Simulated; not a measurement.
Values are calculated unless marked as measured or tabulated.
Species: neutral lawrencium. Configuration: [Rn] 5f12 6d2 7s2 7p1 (not the ground configuration). Code: a radial shooting solver on a logarithmic mesh with Libxc functionals. Model: Dirac Kohn-Sham, PBEsol, spin-unpolarised, spherical densities, finite nucleus; open shells fill j = l - 1/2 first; Fermi nuclear charge, rms radius 5.95 fm (estimated from 0.836 A^(1/3) + 0.57 fm).

Normalised radial functions P(r) = r R(r) (large component), r in bohr:

r	5f5/2	5f7/2	7p3/2
0.001858	0.0000	0.0000	0.0015
0.00218	0.0000	0.0000	0.0019
0.002579	0.0000	0.0000	0.0026
0.003051	0.0000	0.0000	0.0034
0.003609	0.0000	0.0000	0.0045
0.00427	0.0000	0.0000	0.0060
0.005051	0.0000	0.0000	0.0078
0.005927	0.0001	0.0000	0.0100
0.007011	0.0001	0.0001	0.0129
0.008294	0.0002	0.0001	0.0164
0.009811	0.0003	0.0002	0.0206
0.01161	0.0006	0.0004	0.0254
0.01373	0.0011	0.0008	0.0306
0.01611	0.0019	0.0014	0.0357
0.01906	0.0033	0.0026	0.0408
0.02255	0.0057	0.0046	0.0446
0.02667	0.0098	0.0082	0.0460
0.03155	0.0166	0.0141	0.0438
0.03702	0.0269	0.0234	0.0371
0.0438	0.0440	0.0389	0.0242
0.05181	0.0702	0.0629	0.0055
0.06129	0.1090	0.0990	-0.0174
0.0725	0.1637	0.1505	-0.0405
0.08576	0.2366	0.2200	-0.0577
0.1006	0.3222	0.3027	-0.0621
0.119	0.4232	0.4017	-0.0489
0.1408	0.5219	0.5006	-0.0167
0.1666	0.5957	0.5778	0.0273
0.1971	0.6154	0.6050	0.0680
0.2331	0.5518	0.5526	0.0862
0.2736	0.3960	0.4098	0.0699
0.3236	0.1333	0.1611	0.0174
0.3828	-0.2030	-0.1641	-0.0531
0.4528	-0.5591	-0.5150	-0.1098
0.5357	-0.8678	-0.8261	-0.1217
0.6286	-1.0633	-1.0304	-0.0791
0.7436	-1.1361	-1.1171	0.0101
0.8797	-1.0807	-1.0770	0.1117
1.041	-0.9329	-0.9423	0.1866
1.231	-0.7386	-0.7572	0.2062
1.456	-0.5393	-0.5620	0.1603
1.709	-0.3709	-0.3937	0.0637
2.021	-0.2311	-0.2509	-0.0723
2.391	-0.1321	-0.1473	-0.2175
2.829	-0.0688	-0.0792	-0.3467
3.346	-0.0322	-0.0386	-0.4396
3.958	-0.0133	-0.0167	-0.4832
4.645	-0.0050	-0.0066	-0.4756
5.495	-0.0015	-0.0021	-0.4244
6.5	-0.0004	-0.0006	-0.3463
7.689	-0.0001	-0.0001	-0.2593
9.096	0.0000	0.0000	-0.1764
10.76	0.0000	0.0000	-0.1074
12.63	0.0000	0.0000	-0.0597
14.94	0.0000	0.0000	-0.0282
17.67	0.0000	0.0000	-0.0115

5f5/2: eigenvalue -24.669 eV, 1 radial node at r = 0.347 bohr, <r> = 0.930 bohr, 90 % of the charge inside 1.45 bohr. 5f7/2: eigenvalue -21.790 eV, 1 radial node at r = 0.353 bohr, <r> = 0.956 bohr, 90 % of the charge inside 1.49 bohr. 7p3/2 (empty): eigenvalue -1.433 eV, 5 radial nodes at r = 0.0540, 0.151, 0.338, 0.731, 1.86 bohr, <r> = 5.22 bohr, 90 % of the charge inside 7.97 bohr.

Cost: the calculation behind this took 0.24 s on one thread (processor not recorded).
